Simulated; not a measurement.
The numbers below are computed, except where a source is named.
Species: Th10+. Configuration: [Hg]. Level of theory: Dirac Kohn-Sham, PBE, spin-unpolarised, spherical densities, finite nucleus; Fermi nuclear charge, rms radius 5.7848 fm (a radial shooting solver on a logarithmic mesh with Libxc functionals).

Radial electron density D(r) = 4 pi r^2 rho(r):

| r (bohr) | D(r) (e/bohr) |
|---|---|
| 0.001308 | 29.01 |
| 0.001731 | 41.08 |
| 0.002309 | 57.21 |
| 0.003055 | 76.33 |
| 0.004074 | 98.16 |
| 0.00539 | 118.4 |
| 0.00719 | 133.5 |
| 0.009589 | 137.9 |
| 0.01269 | 131.4 |
| 0.01692 | 122.1 |
| 0.02239 | 125.3 |
| 0.02986 | 148.2 |
| 0.03951 | 171.2 |
| 0.0527 | 165.2 |
| 0.06973 | 141.9 |
| 0.093 | 149.0 |
| 0.124 | 166.9 |
| 0.1641 | 131.8 |
| 0.2189 | 101.1 |
| 0.2896 | 118.2 |
| 0.3863 | 94.03 |
| 0.5111 | 48.78 |
| 0.6817 | 35.76 |
| 0.902 | 25.79 |
| 1.203 | 11.19 |
| 1.605 | 3.160 |
| 2.123 | 0.5073 |
| 2.832 | 0.02532 |
| 3.747 | 0.0002791 |

D(r) has 4 maxima, at r = 0.00921, 0.0435, 0.121, 0.301 bohr, and minima at 0.0186, 0.0768, 0.215 bohr, inside which lie 2.06, 10.93, 30.08 electrons.

The calculation behind this needed 0.15 s on one thread (processor not recorded).
